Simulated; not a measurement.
The numbers below are computed, except where a source is named.
Species: No2+. Configuration: [Rn] 5f12.5 7s1 7p0.5 (fractional occupations, a model configuration).

Code: a radial shooting solver on a logarithmic mesh with Libxc functionals. Model: scalar-relativistic Kohn-Sham, r2SCAN, spin-polarised, spherical densities, finite nucleus; open shells are filled with parallel spins first (spin-orbit coupling, left out, can overturn this in heavy ions); meta-GGA in the generalised Kohn-Sham scheme; Fermi nuclear charge, rms radius 5.9 fm (estimated from 0.836 A^(1/3) + 0.57 fm).

Energy parts (eV):
total: -994434.97
kinetic: 1229027.83
electron-nucleus: -2570137.84
Hartree: 362201.17
exchange-correlation: -15526.13

Orbitals (lengths in bohr, moments of r in powers of bohr; r(max) is where P^2 peaks):
orbital	occ.	eigenvalue (eV)	r(max)
1s up	1	-150122.8	0.006631
1s down	1	-150122.8	0.006631
2s up	1	-29310.80	0.04083
2s down	1	-29310.79	0.04083
2p up	3	-23334.67	0.03612
2p down	3	-23334.65	0.03612
3s up	1	-7671.033	0.1165
3s down	1	-7670.672	0.1165
3p up	3	-6045.643	0.1220
3p down	3	-6045.252	0.1220
3d up	5	-4852.813	0.1005
3d down	5	-4852.509	0.1005
4s up	1	-2093.239	0.2584
4s down	1	-2093.060	0.2584
4p up	3	-1563.407	0.2812
4p down	3	-1563.295	0.2813
4d up	5	-1106.503	0.2837
4d down	5	-1106.357	0.2838
4f up	7	-651.2383	0.2425
4f down	7	-650.9306	0.2425
5s up	1	-505.9833	0.5250
5s down	1	-505.0494	0.5247
5p up	3	-336.2405	0.5890
5p down	3	-334.9841	0.5886
5d up	5	-177.8398	0.6540
5d down	5	-176.3842	0.6534
5f up	7	-32.7606	0.7764
5f down	5.5	-31.3687	0.7764
6s up	1	-90.7895	1.092
6s down	1	-89.7650	1.094
6p up	3	-50.0893	1.324
6p down	3	-49.3973	1.327
7s up	1	-20.1336	2.697
7s down	0	-17.5739	2.661
7p up	0.5	-13.0005	3.431

The highest occupied level is 7p up at -13.001 eV. The configuration is held as typed, so some empty levels lie below it. The electron density at the nucleus is 1.636e+07 e/bohr^3 (large components only). The spin density at the nucleus is 569.8 e/bohr^3 (1s 2.1, 2s 0.0, 3s -16.0, 4s 21.8, 5s -51.9, 6s 55.2, 7s 558.6). Spin moment in Bohr magnetons: 3. Summed over all electrons, <r^2> = 63.56 bohr^2, which gives a Langevin (diamagnetic) susceptibility term of -50.3 x 10^-6 cm^3/mol. The density falls to 0.001 e/bohr^3 at r = 4.44 bohr.

The run behind this took 0.25 s of wall time on one thread (processor not recorded).
